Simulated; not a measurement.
Ideal-gas functions of `C[BH][AlH][F]` at 500 K and 1 bar, from a frequency run at PBE0-D4/def2-TZVP.

Molar mass 73.84 g/mol, point group C1 (symmetry number 1), electronic degeneracy 1, moments of inertia 36.613, 199.717, 216.787 u Å². Harmonic wavenumbers (cm⁻¹, unscaled): 54, 115, 177, 186, 440, 513, 530, 649, 779, 826, 829, 1033, 1119, 1296, 1409, 1471, 1908, 2547, 2971, 3082, 3135.

Use S(trans) = R[1.5 ln M + 2.5 ln T − 1.1517]; rotational temperatures θ = 24.2544 K / I; S(rot) = R[ln(√π/σ · √(T³/θAθBθC)) + 1.5]; for each mode x = 1.438777 ν̃/T, S = R[x/(eˣ − 1) − ln(1 − e⁻ˣ)] and H = RT x/(eˣ − 1); 1 cm⁻¹ = 0.0119627 kJ/mol; R = 8.31446 J/(mol·K).

**Question.** By hand: the entropy, in J/(mol·K).

**Answer.** Translation 173.3. Rotation: θ = 0.6625, 0.1214, 0.1119 K, giving 114.3. Vibration, mode by mode: 23.80, 17.55, 14.01, 13.61, 6.89, 5.79, 5.57, 4.23, 3.15, 2.83, 2.81, 1.77, 1.45, 0.96, 0.74, 0.64, 0.22, 0.05, 0.02, 0.01, 0.01, in all 106.1. Electronic 0.0. Sum 393.7 J/(mol·K).

**Question.** By hand: H − E and G − E in kJ/mol, counted from the electronic energy.

**Answer.** Zero-point energy ½ × 25069 × 0.0119627 = 149.9; thermal vibration 26.2; translation, rotation and pV give 4 RT = 16.6. H − E = 192.7 kJ/mol, and G − E = 192.7 − 500 × 393.7/1000 = -4.1 kJ/mol.

Vibration gives 27 % of the entropy, 41.4 J/(mol·K) of it from the modes under 150 cm⁻¹: soft modes count most, and the harmonic formula is weakest for them. The sum counts one conformer and one mirror image; others add a mixing term.

Wall times of runs on this molecule (9 atoms): PBE0-D4/def2-TZVP relaxation, 34 s; PBE0-D4/def2-TZVP vibrational analysis, 88 s. They ran on 2 threads of Arm Neoverse V2. The hosts were shared, so the times are rough. The program was a development build.
